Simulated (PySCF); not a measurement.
Electrostatic solvation of a mixed set.

All values: PBE0/pcSseg-1 (PySCF, non-relativistic), each on one gas-phase PBE0-D3(BJ)/def2-SVP geometry that isn't relaxed in the solvent. The solvent is an IEF-PCM continuum (cavity from Bondi-type radii × 1.2). Specific hydrogen bonds and non-electrostatic terms are outside this model. Spin–orbit coupling is left out although an atom past zinc is present.

Question: Order them by E(solvent) − E(gas) in acetone (ε = 20.49), most negative first (kcal/mol).
A. `[CH2:1]=[C:2]([CH3:3])[GeH2:4][C:5]#[C:6][SiH3:7]` with C1–C2–Ge4–C5 125°
B. `[CH2:1]=[CH:2][CH2:3][SiH2:4][C:5]#[C:6][GeH3:7]` with C1–C2–C3–Si4 110°, C2–C3–Si4–C5 55°
C. `[CH:1]#[C:2][Si@@H:3]([CH:4]=[CH2:5])[CH2:6][GeH3:7]` with C2–Si3–C4–C5 126°, C2–Si3–C6–Ge7 56°
D. `[CH:1]#[C:2]/[CH:3]=[CH:4]\[GeH2:5][CH2:6][SiH3:7]` with C3–C4–Ge5–C6 63°, C4–Ge5–C6–Si7 55°
E. `[CH:1]#[C:2][C@H:3]([GeH3:4])[SiH2:5][CH:6]=[CH2:7]` with C2–C3–Si5–C6 -179°, C3–Si5–C6–C7 113°

Answer: C (-3.8), E (-3.6), D (-3.2), B (-2.8), A (-2.3).

```tsv
SMILES	charge	ΔE (kcal/mol)	polarisation term (kcal/mol)	HOMO shift (eV)	dipole gas (D)	dipole solvent (D)	atoms
C#C[Si@@H](C=C)[CH2][GeH3]	0	-3.8	-4.3	-0.01	1.02	1.47	17
C#C[C@H]([GeH3])[SiH2]C=C	0	-3.6	-4.1	-0.10	1.25	1.86	17
C#C/C=[CH]\[GeH2][CH2][SiH3]	0	-3.2	-3.5	+0.02	0.62	0.64	17
C=CC[SiH2]C#[C][GeH3]	0	-2.8	-3.1	-0.01	0.50	0.67	17
C=[C](C)[GeH2][C]#C[SiH3]	0	-2.3	-2.5	+0.08	1.02	1.24	17
```

The polarisation term is half the interaction of the solute with the induced surface charges.

Run times: 10 timed runs behind this (PBE0/pcSseg-1 NMR shielding; inputs of 17 atoms) took 34 to 84 s of wall time each (median 56 s), on one thread of Arm Neoverse N1 or Arm Neoverse V1. The hosts were shared with other jobs.
